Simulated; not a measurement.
Calculated with an electronic-structure code (gas phase, PBE0-D4/def2-TZVP geometries, no zero-point term in ΔE). CBS: MP2 limit from def2 TZ/QZ plus the TZ coupled-cluster correction, frozen cores. DFT in def2-TZVPP. For Ga outer-core shells are correlated without core-valence functions, which leaves a few kJ/mol of doubt a bond. Scalar relativity is left out up to krypton. Each species was taken in one conformer, which may not be the lowest.

Reaction (redistribution): `[CH3][Al]([NH2])[Cl]` + `[SiH3][CH2][GaH][SH]` → `[NH2][Al]([Cl])[CH2][SiH3]` + `[CH3][GaH][SH]`

```tsv
species	B2PLYP energy (Eh)
`[CH3][Al]([NH2])[Cl]`	-798.35971
`[SiH3][CH2][GaH][SH]`	-2654.27187
`[NH2][Al]([Cl])[CH2][SiH3]`	-1088.94165
`[CH3][GaH][SH]`	-2363.69032
```

Question: Work out ΔE.

Answer: ΔE = (-1088.94165) + (-2363.69032) − (-798.35971) − (-2654.27187) = -0.00039 Eh = -1.0 kJ/mol. CCSD(T)/CBS gives +0.9 kJ/mol.

Largest T1 diagnostic among the species: 0.013.

Wall times of runs on species here: PBE0-D4/def2-TZVP vibrational analysis (2 runs), 2 to 2.3 min each. They ran on 2 threads (processor not recorded). Development build of the program.
